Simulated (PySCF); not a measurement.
## TDDFT excited states: C8H4N2S

C₈H₄N₂S.
Cartesian coordinates in Å at the PBE0-D3(BJ)/def2-SVP level; atoms count from 1:
```
atom  x, y, z in Å
N1    -1.8187    3.6297   -0.5211
C2    -1.5546    2.5106   -0.3811
C3    -1.1666    1.1339   -0.2091
N4    -2.1267    0.2291   -0.0806
C5    -1.7803   -1.0515    0.0812
C6    -0.4684   -1.5054    0.1240
C7     0.5647   -0.5665   -0.0104
C8     1.9900   -0.7276   -0.0083
C9     2.6356    0.4594   -0.1722
S10    1.5786    1.8207   -0.3356
C11    0.1963    0.7894   -0.1818
H12   -2.6087   -1.7597    0.1831
H13   -0.2508   -2.5669    0.2592
H14    2.4980   -1.6850    0.1094
H15    3.7128    0.6230   -0.2086
```

Theory: PySCF 2.14.0, density-fitted response routines, TDDFT PBE0/def2-SVPD, vertical, gas phase, core orbitals frozen in the response.

```csv
state,E (eV),λ (nm),f,symmetry,"main configurations (H = HOMO, L = LUMO)"
S1,4.24,292.4,0.086,A′,H→L (93%)
S2,4.45,278.7,0.0011,–,H-2→L (98%)
S3,4.75,260.8,0.0094,A′,"H-1→L (51%), H→L+1 (45%)"
S4,5.42,228.5,0.0011,–,H-2→L+1 (94%)
S5,5.50,225.3,0.383,A′,"H→L+1 (48%), H-1→L (39%)"
S6,5.78,214.5,0.0000,–,H→L+2 (90%)
```

The lowest singlet comes at 292 nm (409 kJ/mol) in the ultraviolet; it is of moderate strength; its leading configuration is HOMO→LUMO (93%). The strongest level in the table is S5 at 5.50 eV (225 nm, f = 0.383). Löwdin shares by element: HOMO carbon 37% or more, sulfur 27% (atoms not listed hold the other 36%); LUMO carbon 42% or more, nitrogen 16% or more (atoms not listed hold the other 43%). Of the 6 states listed, 2 reach f = 0.01 and 1 stays under 0.0005. Orbital energies (eV): HOMO-3 -8.98, HOMO-2 -8.30, HOMO-1 -8.11, HOMO -7.32, LUMO -2.28, LUMO+1 -1.40, LUMO+2 -0.16. The listed states span 1.54 eV, and the widest gap between neighbours is 0.67 eV (S3 to S4). Symmetry labels in Cs follow from the direction of the transition dipole and are given only for states with f of 0.002 or more. The window holds the lowest 6 singlets.

The run took about 2.8 min of CPU time (one thread, shared machine).
